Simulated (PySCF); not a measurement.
**Adding and removing an electron: AtO**

r²SCAN; At def2-SVPD with ECP60, O def2-SVPD; scalar-relativistic core potentials (PySCF 2.14). Neutral (UKS): doublet (π ↑), Re = 2.032 Å, ωe = 610 cm⁻¹, De = 2.29 eV, HOMO -6.09 eV, LUMO -5.23 eV.

AtO⁻ (UKS): singlet (closed shell), Re = 2.090 Å, ωe = 547 cm⁻¹. The energies at the minima are -337.63480 hartree for AtO and -337.71894 for AtO⁻.

Question: Work out the adiabatic electron affinity, without and with harmonic zero-point energies (1 hartree = 27.2114 eV, 1 eV = 8065.5 cm⁻¹), and the change of the bond length.

Answer: At r²SCAN: 0.08414 hartree = 2.290 eV between the minima; the zero-point term (610.0 − 547.0)/2 cm⁻¹ = +0.004 eV makes it 2.293 eV. Re changes by +5.8 pm against the neutral. The electron enters a π orbital, and the longer bond of the ion fits an antibonding orbital, or a change in how ionic the bond is.

These are scalar-relativistic numbers at best; spin–orbit coupling would shift them, the dissociation energy most. The highest Kohn–Sham level is positive in this anion. Much of that is self-interaction error, but it also means that the finite basis helps to hold the extra electron. States were picked by a PBE0 search and need not be the measured ground states.
